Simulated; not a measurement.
Rb+, 36 electrons, occupied as [Kr]. All-electron calculation, Dirac Kohn-Sham, PBEsol, spin-unpolarised, spherical densities, finite nucleus; Fermi nuclear charge, rms radius 4.2036 fm. Program: a radial shooting solver on a logarithmic mesh with Libxc functionals.

Normalised radial functions P(r) = r R(r) (large component), r in bohr:

```
   r/bohr * 3d3/2, o 4p1/2 (the largest magnitude, 1.37, reaches the edge; | marks zero, & curves that meet)
 0.003944                             &
 0.005136                             &
 0.006688                             &
 0.008708                             &
  0.01134                             &
  0.01476                             *o
  0.01923                             *o
  0.02524                             * o
  0.03286                             * o
  0.04279                             |* o
  0.05572                             | * o
  0.07255                             |  * o
  0.09447                             |    &
    0.123                             |   o    *
   0.1615                             | o           *
   0.2102                           o |                  *
   0.2738                       o     |                       *
   0.3565                     o       |                          *
   0.4642                      o      |                         *
   0.6044                            o|                     *
    0.787                             |     o         *
    1.033                             |        *    o
    1.345                             |   *            o
    1.752                             |*             o
    2.281                             *          o
     2.97                             *     o
    3.867                             * o
    5.035                             *o
```

3d3/2: eigenvalue -110.61 eV, 0 radial nodes, <r> = 0.523 bohr, 90 % of the charge inside 0.853 bohr. 4p1/2: eigenvalue -22.243 eV, 2 radial nodes at r = 0.184, 0.632 bohr, <r> = 1.69 bohr, 90 % of the charge inside 2.55 bohr.

The calculation behind this needed 0.09 s on one thread of Arm Neoverse V2. The host was shared, so the time is rough.
